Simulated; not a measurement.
Reaction (redistribution): `B[SiH2][GeH3]` + `C#CO[SiH2]Br` → `BO[SiH2]Br` + `C#C[SiH2][GeH3]`

Program: an electronic-structure code. Geometries: PBE0-D4/def2-TZVP. ΔE: electronic, gas phase. CBS: MP2 limit from def2 TZ/QZ plus the TZ coupled-cluster correction, frozen cores. Functionals use def2-TZVPP. B3LYP here is the variant with VWN-RPA as its local correlation; programs differ in this. HSE06 is defined as in plane-wave codes. For Br, Ge outer-core shells are correlated without core-valence functions, which leaves a few kJ/mol of doubt a bond. Scalar relativity is left out up to krypton. Each species was taken in one conformer, which may not be the lowest.

```
             level  ΔE (kcal/mol)  difference from CCSD(T)/CBS
       LDA (SPW92)          -60.6                          8.9
            PBE-D4          -61.6                          7.9
         revPBE-D4          -61.5                          8.0
           BLYP-D4          -65.6                          3.9
            B97M-V          -65.7                          3.8
          B3LYP-D4          -66.8                          2.7
        r2SCANh-D4          -66.0                          3.5
        r2SCAN0-D4          -66.4                          3.1
          HSE06-D4          -63.4                          6.1
          BHLYP-D4          -69.0                          0.5
      CAM-B3LYP-D4          -67.9                          1.6
           ωB97X-V          -66.2                          3.3
           ωB97M-V          -68.2                          1.3
            B2PLYP          -69.0                          0.5
          PBE-QIDH          -67.3                          2.2
               PBE          -61.6                          7.9
            revPBE          -61.5                          8.0
              BLYP          -65.5                          4.0
            r2SCAN          -65.6                          3.9
              PBE0          -63.4                          6.1
           r2SCANh          -66.0                          3.5
           r2SCAN0          -66.4                          3.1
             HSE06          -63.4                          6.1
             BHLYP          -69.0                          0.5
         CAM-B3LYP          -67.9                          1.6
           LC-ωPBE          -64.7                          4.8
RPA@PBE/def2-TZVPP          -68.0                          1.5
       HF/def2-SVP          -69.6                         -0.1
  CCSD(T)/def2-SVP          -67.9                          1.6
     HF/def2-TZVPP          -71.1                         -1.6
    MP2/def2-TZVPP          -71.5                         -2.0
SCS-MP2/def2-TZVPP          -71.4                         -1.9
   CCSD/def2-TZVPP          -69.1                          0.4
CCSD(T)/def2-TZVPP          -68.9                          0.6
     HF/def2-QZVPP          -71.4                         -1.9
    MP2/def2-QZVPP          -71.9                         -2.4
SCS-MP2/def2-QZVPP          -71.9                         -2.4
      HF/CBS(def2)          -71.5                         -2.0
     MP2/CBS(def2)          -72.1                         -2.6
    CCSD/CBS(def2)          -69.7                         -0.2
       CCSD(T)/CBS          -69.5                            0
```

Largest T1 diagnostic among the species: 0.013.

From r2SCAN to r2SCAN0 (25 % exact exchange), in def2-TZVPP and without D4, ΔE moves by −0.7 kcal/mol. At CCSD(T), def2-SVP lies +1.6 kcal/mol from the extrapolated value and def2-TZVPP +0.6 kcal/mol.

CCSD(T)/CBS has its own doubt, a few kJ/mol and more with outer-core shells, so smaller differences from it don't rank the levels.

Wall times of runs on species here (8 to 10 atoms): revPBE-D4/def2-TZVPP single point (4 runs), 1.6 to 2.9 s each; PBE-D4/def2-TZVPP single point (4 runs), 1.9 to 3.6 s each; r2SCANh-D4/def2-TZVPP single point (4 runs), 4.5 to 6.5 s each; B3LYP-D4/def2-TZVPP single point (4 runs), 3.6 to 7 s each; MP2/def2-QZVPP single point (4 runs), 15 to 34 s each; CCSD(T)/def2-TZVPP single point (4 runs), 78 s to 3.1 min each. They ran on 2 to 4 threads of various Arm Neoverse processors (where recorded). Some hosts were shared with other jobs. The program was a development build.
